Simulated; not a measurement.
Species: Br4+. Configuration: [Ar] 3d9.5 4s2 4p1 5p0.5 (fractional occupations, a model configuration). Calculated with a radial shooting solver on a logarithmic mesh with Libxc functionals: scalar-relativistic Kohn-Sham, HCTH/407, spin-polarised, spherical densities, point nucleus; open shells are filled with parallel spins first.

Normalised radial functions P(r) = r R(r), r in bohr:

r	4s down
0.005151	0.0921
0.007871	0.1251
0.01203	0.1597
0.01838	0.1834
0.02831	0.1702
0.04326	0.0857
0.0661	-0.0848
0.101	-0.2720
0.1556	-0.2747
0.2377	0.0681
0.3633	0.4694
0.5551	0.2869
0.855	-0.5034
1.307	-0.9522
1.996	-0.6058
3.051	-0.1536
4.699	-0.0042
7.181	0.0000
10.97	0.0000

4s down: eigenvalue -71.061 eV, 3 radial nodes at r = 0.0548, 0.223, 0.661 bohr, <r> = 1.48 bohr, 90 % of the charge inside 2.15 bohr.

Run time: the calculation behind this took 0.23 s (wall time) on one thread of AMD EPYC 7R43. The host was shared, so the time is rough.
